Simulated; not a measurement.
Species: Cm2.75+. Configuration: [Rn] 5f(up 3.5, down 3.5) 7s(up 0.25, down 0) (fractional occupations, a model configuration).

Method: scalar-relativistic Kohn-Sham, PBE, spin-polarised, spherical densities, finite nucleus; Fermi nuclear charge, rms radius 5.8153 fm; computed with a radial shooting solver on a logarithmic mesh with Libxc functionals.

Energy parts (hartree):
part                       energy
total                 -31198.0224
kinetic                37331.4315
electron-nucleus      -79475.2370
Hartree                11454.8688
exchange-correlation    -509.0857

Orbitals (lengths in bohr, moments of r in powers of bohr):
| orbital | occ. | eigenvalue (hartree) | <1/r> |
|---|---|---|---|
| 1s up | 1 | -4730.534 | 132.6 |
| 1s down | 1 | -4730.534 | 132.6 |
| 2s up | 1 | -900.0535 | 31.29 |
| 2s down | 1 | -900.0534 | 31.29 |
| 2p up | 3 | -736.7472 | 25.51 |
| 2p down | 3 | -736.7471 | 25.51 |
| 3s up | 1 | -231.0799 | 11.49 |
| 3s down | 1 | -231.0799 | 11.49 |
| 3p up | 3 | -186.1856 | 9.880 |
| 3p down | 3 | -186.1855 | 9.880 |
| 3d up | 5 | -149.6484 | 9.118 |
| 3d down | 5 | -149.6484 | 9.118 |
| 4s up | 1 | -61.03515 | 5.029 |
| 4s down | 1 | -61.03507 | 5.029 |
| 4p up | 3 | -46.38836 | 4.376 |
| 4p down | 3 | -46.38826 | 4.376 |
| 4d up | 5 | -32.49188 | 3.952 |
| 4d down | 5 | -32.49178 | 3.952 |
| 4f up | 7 | -18.08777 | 3.613 |
| 4f down | 7 | -18.08768 | 3.613 |
| 5s up | 1 | -14.52469 | 2.302 |
| 5s down | 1 | -14.52459 | 2.302 |
| 5p up | 3 | -9.89766 | 1.974 |
| 5p down | 3 | -9.89756 | 1.974 |
| 5d up | 5 | -5.25121 | 1.651 |
| 5d down | 5 | -5.25101 | 1.651 |
| 6s up | 1 | -2.85759 | 0.9859 |
| 6s down | 1 | -2.85669 | 0.9862 |
| 6p up | 3 | -1.74750 | 0.7797 |
| 6p down | 3 | -1.74530 | 0.7807 |
| 5f up | 3.5 | -1.04948 | 1.103 |
| 5f down | 3.5 | -1.04850 | 1.104 |
| 7s up | 0.25 | -0.79807 | 0.4009 |
| 7s down | 0 | -0.78662 | 0.4048 |

The highest occupied level is 7s up at -21.716 eV. The electron density at the nucleus is 9.65e+06 e/bohr^3 (large components only). Spin moment in Bohr magnetons: 0.25. Summed over all electrons, <r^2> = 53.19 bohr^2, which gives a Langevin (diamagnetic) susceptibility term of -42.1 x 10^-6 cm^3/mol.

Time and hardware: the run behind this took 0.45 s of wall time on one thread (processor not recorded).
